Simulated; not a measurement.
Program: an electronic-structure code.

Input file:

```yaml
crystal:
  periodic: [false, false, false]
  atoms:
    - { symbol: Si, position_ang: [-0.071309, -0.027277, 0.130116] }
    - { symbol: H, position_ang: [-0.278417, 0.620554, 1.431505] }
    - { symbol: O, position_ang: [1.401254, -0.69884, 0.032942] }
    - { symbol: Si, position_ang: [2.555544, -1.458057, -0.907408] }
    - { symbol: H, position_ang: [1.891985, -2.289858, -1.952254] }
    - { symbol: H, position_ang: [3.415551, -0.427004, -1.553394] }
    - { symbol: H, position_ang: [3.376438, -2.318736, -0.013104] }
    - { symbol: F, position_ang: [-0.255234, 1.04704, -1.053448] }
    - { symbol: F, position_ang: [-1.198112, -1.150121, -0.104554] }
basis:
  gaussian: { orbitals: def2-SVP }
hamiltonian:
  xc: pbe0
  dispersion: d4
md:
  timestep: -0.5
  n_steps: 25
  ensemble: nvt_langevin
  temperature: 200.0
  initial_velocities: maxwell_boltzmann
  seed: 61305
  friction: 0.005
```

Run as:

```bash
$ dft run input.yaml --threads 2 --pin off --max-ram 3072MiB --backend cpu --events-out ev --progress --plain --runs-dir out
```

Task: What happens when this is run?

Result: The program refused the input.

```
Error: invalid value for `md.timestep`: must be finite and > 0; got -0.5 fs
```

Timing: the PBE0-D4/def2-SVP dynamics run behind this (9 atoms in its input) lasted 0.03 s of wall time on 2 threads of Intel Xeon 6975P-C (Granite Rapids). The host was shared with other jobs. The program was a development build.
